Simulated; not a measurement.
Cd28+, configuration [Ar] 3d2 (the NIST ground configuration). All-electron calculation, scalar-relativistic Kohn-Sham, MS2 meta-GGA, spin-polarised, spherical densities, finite nucleus; open shells are filled with parallel spins first (spin-orbit coupling, left out, can overturn this in heavy ions); meta-GGA in the generalised Kohn-Sham scheme; Fermi nuclear charge, rms radius 4.6087 fm. Program: a radial shooting solver on a logarithmic mesh with Libxc functionals.

Unscreened Slater integrals over Kohn-Sham orbitals (eV). They are taken over the spin-up orbitals.

\begin{tabular}{lr}
integral & value \\ \hline
F0(3d,3d) & 84.964 \\
F2(3d,3d) & 43.667 \\
F4(3d,3d) & 28.185 \\
F0(3d,3p) & 79.140 \\
F2(3d,3p) & 38.272 \\
G1(3d,3p) & 41.445 \\
G3(3d,3p) & 27.559 \\
F0(3d,3s) & 78.072 \\
G2(3d,3s) & 31.284 \\
F0(3d,2p) & 108.27 \\
F2(3d,2p) & 31.621 \\
G1(3d,2p) & 28.927 \\
G3(3d,2p) & 16.651 \\
F0(3p,3p) & 75.696 \\
F2(3p,3p) & 38.210 \\
F0(3p,3s) & 74.722 \\
G1(3p,3s) & 48.744 \\
F0(3p,2p) & 100.47 \\
F2(3p,2p) & 24.692 \\
G0(3p,2p) & 9.7894 \\
G2(3p,2p) & 10.708 \\
F0(3s,3s) & 73.955 \\
F0(3s,2p) & 97.066 \\
G1(3s,2p) & 9.6554 \\
F0(2p,2p) & 217.54 \\
F2(2p,2p) & 103.28 \\
\end{tabular}

Derived for the open shells (J is the average intra-shell exchange parameter used in DFT+U). 3d: Racah B = F2/49 - 5 F4/441 = 0.5716 eV, C = 35 F4/441 = 2.237 eV, C/B = 3.91, F4/F2 = 0.645, J = (F2 + F4)/14 = 5.132 eV.

The calculation behind this took 0.11 s on one thread (processor not recorded).
